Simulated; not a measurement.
CH3NSSi, SMILES `[SiH3]N=C=S`. Total charge 0; spin multiplicity 1.

Cartesian coordinates in Å:
```
Si 0.1608 0.3171 1.0361
N -0.0903 -0.1789 -0.5834
C -0.2647 -0.5224 -1.7064
S -0.4950 -0.9761 -3.1892
H 1.6191 0.4023 1.2813
H -0.4732 1.6424 1.2257
H -0.4568 -0.6844 1.9359
```

(1) List the harmonic frequencies (cm⁻¹, unscaled) at PBE0-D4/def2-TZVP. (Estimate.)

(2) Is this a minimum?

(3) Give the ideal-gas thermochemistry at 298.15 K and 1 bar (rigid rotor, harmonic oscillator; point group C3v, symmetry number 3).

(4) And at 400, 500, 600, 800 and 1000 K?

Results:

(1) The calculation gave: 63, 63, 498, 498, 505, 702, 702, 944, 944, 947, 1079, 2174, 2252, 2254, 2254.

(2) Yes, all 15 modes are real.

(3) Zero-point energy 95.0 kJ/mol; H(298) − E = 111.9 kJ/mol; entropy 308.9 J/(mol·K), of which translation 164.9, rotation 95.1, vibration 48.9; G(298) − E = 19.8 kJ/mol. Modes under 100 cm⁻¹ are hindered rotations or soft bends, so the harmonic entropy is rough.

(4) 
```
T (K)  H − E (kJ/mol)  S (J/mol/K)  G − E (kJ/mol)
  400           120.7        334.2           -13.0
  500           130.5        356.0           -47.5
  600           141.2        375.5           -84.1
  800           164.8        409.3          -162.7
 1000           190.4        437.9          -247.5
```

Wall times of runs on this molecule (7 atoms): PBE0-D4/def2-TZVP relaxation, 41 s; PBE0-D4/def2-TZVP vibrational analysis, 1.9 min. They ran on 2 threads of AMD EPYC 7R13. The hosts were shared, and the program was a development build.
